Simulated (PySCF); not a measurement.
A PySCF script (with the pyscf-properties extension) for the NMR shieldings of `B/C=[CH]/[Ga]([CH3])[CH3]`, C₄H₁₀BGa, on a GFN2-xTB geometry:

```python
import basis_set_exchange as bse
import numpy as np
from pyscf import gto, dft
from pyscf.prop import nmr

atoms = """
B     3.474903   -0.049335    0.096508
C     1.951419   -0.296193    0.082526
C     1.018925    0.664052   -0.080205
Ga   -0.966456    0.181616   -0.032200
C    -2.402442    1.610970   -0.338404
C    -1.446301   -1.772307    0.342338
H     3.892716    1.019125   -0.134364
H     4.213714   -0.922902    0.344360
H     1.577081   -1.312054    0.232419
H     1.367853    1.687282   -0.228906
H    -3.223109    1.213183   -0.942766
H    -2.001963    2.492468   -0.847405
H    -2.833022    1.943971    0.610859
H    -2.530067   -1.887704    0.434769
H    -0.991564   -2.130588    1.270103
H    -1.109285   -2.432640   -0.461993
"""
names = dict.fromkeys(["B", "C", "Ga", "H"], "pcSseg-1")
basis = {el: gto.basis.parse(bse.get_basis(n, elements=[el], fmt="nwchem")) for el, n in names.items()}
mol = gto.M(atom=atoms, basis=basis, charge=0, verbose=0)
mf = dft.RKS(mol, xc="PBE0")
mf.grids.level = 2
mf.grids.alignment = dft.numint.BLKSIZE   # the property module wants whole blocks of grid points
mf.conv_tol = 1e-9
mf.kernel()

calc = nmr.RKS(mf)   # GIAO
C = mf.mo_coeff
Co = C[:, mf.mo_occ > 0]
resp = mf.gen_response(singlet=True, hermi=2)
def vind(x):   # induced exchange potential for any number of trial vectors
    d = np.einsum("pi,xij,qj->xpq", C, 2 * x.reshape(-1, C.shape[1], Co.shape[1]), Co, optimize=True)
    return np.einsum("xpq,pi,qj->xij", resp(d - d.transpose(0, 2, 1)), C, Co, optimize=True).ravel()
mo1, _ = nmr.rhf.solve_mo1(calc, with_cphf=vind)
sigma = calc.kernel(mo1)
for i, s in enumerate(sigma):   # ppm
    w = np.linalg.eigvalsh((s + s.T) / 2)
    print("%2d %-2s iso %8.1f  s11 %8.1f  s22 %8.1f  s33 %8.1f" % (i, mol.atom_pure_symbol(i), w.mean(), *w))
```

**Question.** What are the results?

**Answer.** 
```
 0 B  iso     28.0  s11    -28.8  s22    -10.6  s33    123.3
 1 C  iso     18.3  s11   -113.9  s22     -2.1  s33    171.0
 2 C  iso    -11.6  s11   -132.5  s22    -51.9  s33    149.7
 3 Ga iso   1122.3  s11    877.6  s22   1228.6  s33   1260.7
 4 C  iso    183.6  s11    165.9  s22    188.4  s33    196.4
 5 C  iso    187.5  s11    168.9  s22    194.8  s33    198.9
 6 H  iso     24.9  s11     18.6  s22     27.8  s33     28.1
 7 H  iso     24.7  s11     19.4  s22     27.2  s33     27.4
 8 H  iso     23.3  s11     18.3  s22     22.2  s33     29.5
 9 H  iso     23.0  s11     17.6  s22     24.0  s33     27.5
10 H  iso     31.1  s11     26.4  s22     28.9  s33     37.8
11 H  iso     30.9  s11     26.1  s22     28.3  s33     38.3
12 H  iso     31.3  s11     27.2  s22     28.1  s33     38.6
13 H  iso     30.9  s11     26.0  s22     29.2  s33     37.6
14 H  iso     31.1  s11     26.4  s22     28.2  s33     38.7
15 H  iso     31.2  s11     26.8  s22     28.0  s33     38.8
```

These numbers come from an equivalent density-fitted implementation of the same equations, which agrees with the script to about 0.01 ppm for H and up to a few tenths of a ppm for heavy atoms, so last digits may differ.

Relativistic effects, spin–orbit coupling among them, are left out; they matter for Ga and for the light atoms bonded to it.

Size and cost of the density-fitted run: 176 basis functions, 63 s wall time on 1 thread of an Intel Xeon, shared host; peak memory 0.76 GiB.
